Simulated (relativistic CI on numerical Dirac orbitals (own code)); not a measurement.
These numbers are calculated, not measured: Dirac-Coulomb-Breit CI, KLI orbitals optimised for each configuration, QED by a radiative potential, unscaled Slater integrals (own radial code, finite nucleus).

The strongest absorption lines from the ground level of an ion, among the configurations computed and to levels below about 5360 eV (vacuum wavelength in nm, gf): 0.24108 (3.6), 0.28090 (0.58), 0.28104 (0.53), 0.28144 (0.44), 0.67541 (1.7), 0.67681 (0.42), 1.7077 (1.1), 1.7257 (0.68).

(1) Which ion is it?
A. Cf LXXX
B. Pa LXXIII
C. Cf LXXVIII
D. Cf LXXXII

Answers

(1) A. Cf LXXX has 19 electrons and the ground level 3s²3p⁶3d ²D3/2; the strongest line goes to 3s²3p⁶4f ²F°5/2. The pattern of lines fixes the number of electrons, and along that sequence the line energies rise steadily with the charge (about as its square where n changes within one kind of shell, about linearly where n is kept but much faster in heavy ions where fine structure, which grows about as Z⁴, sets the gap, and irregularly where shells cross), which fixes Z. Configurations outside the model, such as inner-shell arrays, can give stronger lines. At this charge energies of transitions that change n are usually good to better than 1 %, and those within a shell (Δn = 0) to a few per cent.

LS names give the leading component of a level, which can be under half, so a name can repeat, a term be missing and a line seem to break the LS rules.

Time and hardware: the calculation behind this took 0.58 s of wall time on one thread of Intel Xeon Platinum 8375C (Ice Lake). The host was shared with other jobs, which can slow a run.
